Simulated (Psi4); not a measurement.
Cl2Sr (SMILES [Cl][Sr][Cl]), singlet, geometry from GFN2-xTB (such geometries of metal compounds can be far from the true shape) (all electrons, no relativity); Psi4 with PBE0/STO-3G.

Starting point, a job that works:

Input for Psi4:
```
memory 2 GB

molecule {
0 1
  Sr    0.29122395   -0.61094818    0.12088586
  Cl    1.08031446    1.07365832   -1.54654975
  Cl   -1.73128564    0.29199055    1.27633429
}

set basis sto-3g
set scf_type pk

energy('pbe0')
print_variables()
```

It converges to -4010.60321 Eh.

Edit:
```diff
-set basis sto-3g
+set basis stoo-3g
 set scf_type pk
```

### Question
What happens when this is run?

### Answer
The basis name is misspelt as stoo-3g. The program stops before any SCF cycle: `psi4.driver.qcdb.exceptions.BasisSetNotFound: BasisSet::construct: Unable to find a basis set for atom 1 for key BASIS among:`.

Edit:
```diff
-energy('pbe0')
+energy('pb0e')
 print_variables()
```

### Question
What does the program do after this edit?

### Answer
The functional is misspelt as pb0e. The program stops before any SCF cycle: `psi4.driver.p4util.exceptions.MissingMethodError: Method=pb0e is not available for any derivative level. Did you mean? pbeh pbe0 pbe rpbe wpbe pbe02`.

Edit:
```diff
+symmetry d2h
 }
```

### Question
Predict the outcome of the edited job.

### Answer
A point group was forced that the molecule lacks. The program stops before any SCF cycle: `Fatal Error: User specified point group (D2h) is not a subgroup of the highest`.

Edit:
```diff
 set scf_type pk
+set maxiter 4
```

### Question
Predict the outcome of the edited job.

### Answer
maxiter is too small. The run doesn't converge: `Could not converge SCF iterations in 4 iterations.`.

Edit:
```diff
-  Cl   -1.73128564    0.29199055    1.27633429
+Cl   -0.31552893   -0.34006656    0.46752039
 }
```

### Question
Predict the outcome of the edited job.

### Answer
Atom 3 was placed far too close to atom 1. The run ends without an error, but with the wrong result: -3994.23870 Eh against -4010.60321 Eh for the correct input (16.36 Eh). Signs: nuclear repulsion 647.03 Eh in place of 311.34 Eh.
